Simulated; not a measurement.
Consider the formal exchange of groups at the Si–F bond: `O[Si](F)(Cl)Cl` + `FCO[SiH3]` → `O[Si](Cl)(Cl)O[SiH3]` + `FCF`.

Gas-phase electronic energies from the program, PBE0-D4/def2-TZVP geometries. CCSD(T)/CBS adds triple-zeta CCSD(T) − MP2 to the extrapolated MP2 energy (def2 sets, frozen cores). This one scheme is used for every species. DFT in def2-TZVPP. B3LYP here is the variant with VWN-RPA as its local correlation; programs differ in this. One conformer a species, not always the lowest.

| level | ΔE (eV) |
| --- | --- |
| PBE-D4 | 0.16 |
| ωB97M-V | 0.15 |
| PBE | 0.20 |
| B3LYP | 0.17 |
| HF/def2-TZVPP | 0.08 |
| MP2/def2-TZVPP | 0.15 |
| CCSD/def2-TZVPP | 0.14 |
| CCSD/CBS(def2) | 0.15 |

Problem. What does CCSD(T)/CBS give? (Best estimate.)

Solution. The program gave: +0.16 eV. The listed levels differ from it by 0.00, -0.01, 0.04, 0.01, -0.08, -0.01, -0.02, -0.01 eV.

Largest T1 diagnostic among the species: 0.012.

The D4 term adds −0.07 eV with B3LYP and −0.04 eV with PBE0; it sums over pairs of atoms, weighted by their polarisabilities, and B3LYP, whose exchange is more repulsive, gets the larger term. From PBE to PBE0 (25 % exact exchange), in def2-TZVPP and without D4, ΔE moves by −0.03 eV. In def2-TZVPP, CCSD(T) changes the Hartree–Fock value by +0.07 eV (the triples alone add +0.01 eV) and MP2 changes it by +0.08 eV.

CCSD(T)/CBS has its own doubt, a few kJ/mol and more with outer-core shells, so smaller differences from it don't rank the levels.

Wall times of runs on species here (5 to 10 atoms): PBE-D4/def2-TZVPP single point (4 runs), 0.5 to 6.5 s each on 2 threads, plus one NVIDIA H100 GPU for one of the runs; PBE0-D4/def2-TZVP vibrational analysis (3 runs), 7 s to 2 min each on 2 threads. They ran on AMD EPYC 7R13 or Arm Neoverse V1 (where recorded). Some hosts and some GPUs were shared with other jobs. The program was a development build.
